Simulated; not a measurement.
Computed with an electronic-structure code on PBE0-D4/def2-TZVP structures; ΔE is electronic, products minus reactants. CCSD(T)/CBS is the MP2 limit (def2-TZVPP, def2-QZVPP) plus CCSD(T) − MP2 in def2-TZVPP, frozen cores. This one scheme is used for every species. Functionals use def2-TZVPP. B3LYP here is the variant with VWN-RPA as its local correlation; programs differ in this. Each species was taken in one conformer, which may not be the lowest.

`C=COCOC` + `[OH][AlH2]` → `C=C[O][AlH2]` + `COCO`  (substitution at a C–O bond)

```
          level  ΔE (kJ/mol)
         PBE-D4          7.9
       B3LYP-D4          6.9
          B3LYP          4.5
CCSD/def2-TZVPP          8.3
```

(1) What does CCSD(T)/CBS give? (An estimate is asked.)

Largest T1 diagnostic among the species: 0.013.

## Answers

(1) The program gave: +10.3 kJ/mol. The listed levels differ from it by -2.4, -3.4, -5.8, -2.0 kJ/mol.

In def2-TZVPP, CCSD(T) changes the Hartree–Fock value by +8.2 kJ/mol (the triples alone add +1.6 kJ/mol) and MP2 changes it by +9.9 kJ/mol.

CCSD(T)/CBS has its own doubt, a few kJ/mol and more with outer-core shells, so smaller differences from it don't rank the levels.

Wall times of runs on species here: PBE0-D4/def2-TZVP vibrational analysis (2 runs), 22 s to 2.1 min each. They ran on 2 threads of Arm Neoverse V1 (where recorded). Some shared hosts; development build.
